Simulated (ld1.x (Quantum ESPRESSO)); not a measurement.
**polonium: TM pseudisation with revPBE, scalar-relativistic reference atom.**

Po (Z = 84), norm-conserving Troullier–Martins (Kleinman–Bylander form), made with ld1.x (Quantum ESPRESSO) 7.5 (revPBE, scalar-relativistic). Core [Xe] 4f14, reference 5d10 6s1.75 6p4.25. Waves: 6s (bound): rc 1.85 bohr; 6p (bound): rc 1.75 bohr; 5d (bound): rc 1.70 bohr. Local part: all-electron potential smoothed inside 1.50 bohr (lloc = -1). Core correction: Bessel-smoothed model core inside 0.85 bohr.

All-electron outer shells of the reference configuration (revPBE, scalar-relativistic, ld1.x):

```tsv
shell	level (eV)	outermost node (bohr)	outermost maximum (bohr)
5s	-172.29	0.43	0.76
5p	-106.58	0.47	0.83
5d	-33.60	0.50	0.99
6s	-17.10	0.96	1.79
6p	-5.73	1.11	2.30
```

Calculated quality:

| Item | Value |
| --- | --- |
| Cutoffs needed | 60 Ry and 110 Ry (the cutoffs (Ry, on a coarse ladder) from which the occupation-weighted sum of valence levels, in a spherical-Bessel basis at the reference potential, stays within 10 and 1 mRy of its value at 400 Ry) |
| Ghost test | ghost states, extra bound levels that the all-electron valence spectrum of the same l lacks: s at -148.6 eV, p at -31.6 eV; a true bound ghost makes a file unfit for plane-wave use (spherical-Bessel basis up to 400 Ry, 20 bohr box) |
| Largest excitation error | -301 meV (all-electron minus pseudo) for 5d9 6s2 6p4, out of 7 test configurations |

Generation and tests took about 5.2 s on one core of a shared server CPU.
